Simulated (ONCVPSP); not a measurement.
# Varying the ONCV potential for lawrencium

Base potential:

lawrencium (Lr), optimised norm-conserving Vanderbilt (ONCV), made with ONCVPSP 4.0.1 (PBE, fully relativistic). Core [Xe] 4f14 5d10, reference 5f13 6s2 6p6 6d1 7s2 7p1. Waves: 6s+7s: rc 1.85 bohr, ncon 4, nbas 8, qcut 5.1 1/bohr, 2 projectors; 6p+7p: rc 2.20 bohr, ncon 4, nbas 8, qcut 5.6 1/bohr, 2 projectors; 6d: rc 2.50 bohr, ncon 4, nbas 8, qcut 3.3 1/bohr, 2 projectors, debl 2.3 Ha; 5f: rc 0.90 bohr, ncon 5, nbas 9, qcut 12.4 1/bohr, 2 projectors, debl 2.5 Ha. Local part: polynomial inside 0.85 bohr (lpopt 5, dvloc0 1 Ha). Core correction: Teter function, fcfact 3.5, rcfact 1.5.

Open shells are filled in proportion to 2j + 1.

Cutoffs, loose and tight: the cutoffs (Ha) at which the residual kinetic energy of the hardest occupied pseudo-wave falls to 1 and 0.1 mHa per electron. They do not see the model core or the augmentation charge, which bear on the density cutoff. Test errors are all-electron minus pseudo excitation energies from the reference, over the configurations 5f14 6s2 6p6 6d0 7s2 7p1; 5f14 6s2 6p6 6d0 7s2 7p0; 5f14 6s2 6p6 6d0 7s1 7p0; 5f13 6s2 6p6 6d1 7s2 7p0. A dash means not determined; rows that change the core or the reference have their own tests.

A true bound ghost makes a file unfit for plane-wave use even where its test errors are small: the radial tests pick states by their node count and pass the ghost by.

```csv
change,outcome,"cutoff, loose","cutoff, tight",bound ghosts,GHOST(+) flags above zero,largest test error (meV)
base,generated,348 Ha,411 Ha,"s, p3/2, p1/2, d3/2","d5/2, f5/2",-66
"core correction Teter function, fcfact 3.5, rcfact 1.38",generated,348 Ha,411 Ha,"s, p3/2, p1/2, d3/2","d5/2, f5/2",-63
s: qcut 7.6; p: qcut 8.4; d: qcut 4.9; f: qcut 18.6,generated,124 Ha,145 Ha,"s, p3/2, d5/2, p1/2",d3/2,-60
"local potential polynomial inside 0.85 bohr (lpopt 5, dvloc0 4 Ha)",generated,348 Ha,411 Ha,"s, p3/2, p1/2, d3/2, f5/2","d5/2, f7/2, f5/2",-78
"core [Xe] 4f14, valence charge 35; reference 5d10 5f14 6s2 6p6 7s2 7p1; waves now 6s+7s: rc 1.90 bohr, ncon 3, nbas 8, qcut 6.7 1/bohr, 2 projectors; 6p+7p: rc 2.60 bohr, ncon 5, nbas 8, qcut 6.5 1/bohr, 2 projectors; 5d: rc 0.85 bohr, ncon 4, nbas 7, qcut 11.2 1/bohr, 1 projector; 5f: rc 1.40 bohr, ncon 3, nbas 8, qcut 12.5 1/bohr, 2 projectors, debl 1 Ha; local potential polynomial inside 0.75 bohr (lpopt 5, dvloc0 -1 Ha)",generated,74 Ha,222 Ha,"s, p3/2, p1/2","s, f7/2, f5/2",-101 over the solved tests; 1 of 4 tests not solved or not reliable
```

Task: What comes out with this change to the base: d: qcut 4.6?

Result: outcome: generated; cutoff, loose: 348 Ha; cutoff, tight: 411 Ha; bound ghosts: s, p3/2, d5/2, p1/2; GHOST(+) flags above zero: d3/2, f5/2; largest test error (meV): -23.

Task: What comes out with this change to the base: reference 5f14 6s2 6p6 7s2; waves 6p: rc 2.20 bohr, ncon 4, nbas 8, qcut 5.6 1/bohr, 2 projectors, debl 2.9 Ha; d scattering state at 0.3 Ha: rc 2.50 bohr, ncon 4, nbas 8, qcut 3.3 1/bohr, 2 projectors, debl 2.3 Ha?

Result: outcome: generated, projector energies reset by the program; cutoff, loose: 345 Ha; cutoff, tight: 410 Ha; bound ghosts: s, p3/2, p1/2, d3/2; GHOST(+) flags above zero: d5/2, f5/2; largest test error (meV): +1.3.

Run times: 7 timed runs behind this took 7.9 to 11 s of wall time each (median 9.9 s), on one thread (processor not recorded).
